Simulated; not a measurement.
Computed with an electronic-structure code on PBE0-D4/def2-TZVP structures; ΔE is electronic, products minus reactants. CCSD(T)/CBS adds triple-zeta CCSD(T) − MP2 to the extrapolated MP2 energy (def2 sets, frozen cores). Functionals use def2-TZVPP. B3LYP here is the variant with VWN-RPA as its local correlation; programs differ in this. One conformer a species, not always the lowest.

Consider the formal exchange of groups at the Al–N bond: `FC[NH][AlH][SH]` + `C=NC=O` → `C=[N][AlH][SH]` + `O=CNCF`.

`FC[NH][AlH][SH]`:

```xyz
10

F     0.365    2.097   -1.382
C     0.868    1.443   -0.251
N    -0.098    0.617    0.352
Al   -0.315   -1.119    0.024
S    -2.046   -2.088    0.931
H     1.214    2.237    0.418
H     1.720    0.851   -0.595
H    -0.772    1.139    0.893
H     0.757   -1.885   -0.838
H    -1.694   -3.292    0.448
```

`C=NC=O`:

```xyz
7

C     0.394   -1.051   -0.253
N    -0.589   -0.266   -0.256
C    -0.484    1.034    0.222
O     0.175    1.899   -0.286
H     1.369   -0.784    0.167
H     0.283   -2.046   -0.682
H    -1.148    1.214    1.088
```

`C=[N][AlH][SH]`:

```xyz
8

C     0.584   -0.454   -1.873
N     0.354   -0.102   -0.704
Al    0.035    0.402    0.933
S    -1.851   -0.256    1.817
H     0.278    0.147   -2.744
H     1.110   -1.391   -2.117
H     1.076    1.287    1.712
H    -1.585    0.366    2.978
```

`O=CNCF`:

Z-matrix (Å, degrees):
```
C
F 1 1.384
N 1 1.414 2 111.2
H 1 1.089 2 108.1 3 119.0
H 1 1.091 2 107.0 3 -120.7
C 3 1.365 1 122.5 2 94.4
H 3 1.006 1 118.9 2 -75.0
O 6 1.203 3 125.0 1 6.0
H 6 1.105 3 112.0 1 -175.3
```

**Question.** Is it downhill or uphill in electronic energy at CCSD(T)/CBS, and by how much? (Estimate.)

**Answer.** The program gave: Downhill: ΔE = -0.15 eV.

**Question.** What do these levels give: PBE-D4, r2SCAN-D4, PBE0-D4, ωB97M-V, PBE, r2SCAN, PBE0, B3LYP, MP2/def2-TZVPP, MP2/def2-QZVPP, HF/CBS(def2), MP2/CBS(def2)? (Best estimate.)

**Answer.** The calculation gave: PBE-D4 -0.21, r2SCAN-D4 -0.23, PBE0-D4 -0.22, ωB97M-V -0.19, PBE -0.21, r2SCAN -0.23, PBE0 -0.23, B3LYP -0.23, MP2/def2-TZVPP -0.17, MP2/def2-QZVPP -0.17, HF/CBS(def2) -0.24, MP2/CBS(def2) -0.17 eV.

Largest T1 diagnostic among the species: 0.016.

In def2-TZVPP, CCSD(T) changes the Hartree–Fock value by +0.10 eV (the triples alone add +0.01 eV) and MP2 changes it by +0.08 eV.

Wall-clock times of runs on species here (7 to 10 atoms): PBE-D4/def2-TZVPP single point (4 runs), 2.1 to 2.7 s each on 2 to 4 threads; r2SCAN-D4/def2-TZVPP single point (4 runs), 4 to 5 s each on 2 to 4 threads; B97M-V/def2-TZVPP single point (3 runs), 7 to 10 s each on 2 threads; MP2/def2-QZVPP single point (4 runs), 16 to 20 s each on 2 to 4 threads; PBE0-D4/def2-TZVP relaxation (4 runs), 17 to 81 s each on 2 to 4 threads; PBE0-D4/def2-TZVP vibrational analysis (3 runs), 87 s to 2 min each on 2 threads. They ran on various AMD EPYC and Arm Neoverse processors. The hosts were shared, and the program was a development build.
